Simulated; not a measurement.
Input (PBE0/6-31G*):

Input:
```yaml
crystal:
  periodic: [false, false, false]
  atoms:
    - {symbol: C, position_ang: [-2.22440187, -0.23985458, -0.08191542]}
    - {symbol: C, position_ang: [-0.86095405, -0.20643131, 0.09304110]}
    - {symbol: C, position_ang: [-0.07375060, -0.93278432, 1.01289924]}
    - {symbol: C, position_ang: [1.29330875, -0.65604130, 0.92121193]}
    - {symbol: C, position_ang: [1.59763833, 0.27157093, -0.05021260]}
    - {symbol: S, position_ang: [0.19122796, 0.82495043, -0.87624306]}
    - {symbol: H, position_ang: [-2.83177663, -0.88724844, 0.53473944]}
    - {symbol: H, position_ang: [-2.72154007, 0.36618724, -0.82462286]}
    - {symbol: H, position_ang: [-0.51201951, -1.63081642, 1.71141496]}
    - {symbol: H, position_ang: [2.04494407, -1.11806706, 1.54527437]}
    - {symbol: H, position_ang: [2.56970138, 0.65198135, -0.31706246]}
basis:
  gaussian:
    orbitals: 6-31G*
hamiltonian:
  xc: {name: PBE0}
magnetization: {spin_polarized: true, initial_magnetization: 1}
```

End of the output:

```
integrals: 0.06 GiB planned
1052 factors; integrals over basis functions are off by at most 1.7e-3 eV
mean field: 0.73 GiB planned
mean field evaluation 1: about -16082.9868 eV, gradient 3.5e1 eV
mean field evaluation 2: about -16079.0172 eV, gradient 4.4e1 eV
mean field evaluation 4: about -16089.4032 eV, gradient 3.5e0 eV
mean field evaluation 8: about -16089.8096 eV, gradient 5.5e-1 eV
mean field evaluation 16: about -16089.8148 eV, gradient 4.9e-3 eV
mean field -16089.81476962 eV, -591.2897867153 hartree, gradient 5.0e-5 eV, S^2 0.795664; 0 other end points of the search recorded, 0 dependent functions left out
reference -16089.81478929 eV, -591.2897874382 hartree; 26, 25 occupied and 78, 79 virtual orbitals, 1052 factors
Total energy: -16089.81478929 eV, -591.2897874382 hartree
```
